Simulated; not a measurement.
The gradient vanishes at this geometry of TaH3.

```xyz
4

Ta    -0.0080    -0.0134    -0.0001
H      1.7724    -0.0135    -0.0173
H     -0.8212     1.5704    -0.0064
H     -0.9431    -1.5436     0.0237
```
Charge 0, spin multiplicity 1.

Q: Minimum or saddle, according to B3LYP (VWN5)/def2-TZVP with def2 ECPs, unrestricted?

A: Minimum. Vibrational wavenumbers (cm⁻¹): 267, 658, 738, 1786, 1805, 1836. At this level the state lies 0.178 eV above the end found at multiplicity 3. With <S²> = 0.88, this M_S = 0 solution mixes singlet and triplet and is not a pure singlet. Spin–orbit coupling is left out, which matters for heavy atoms.
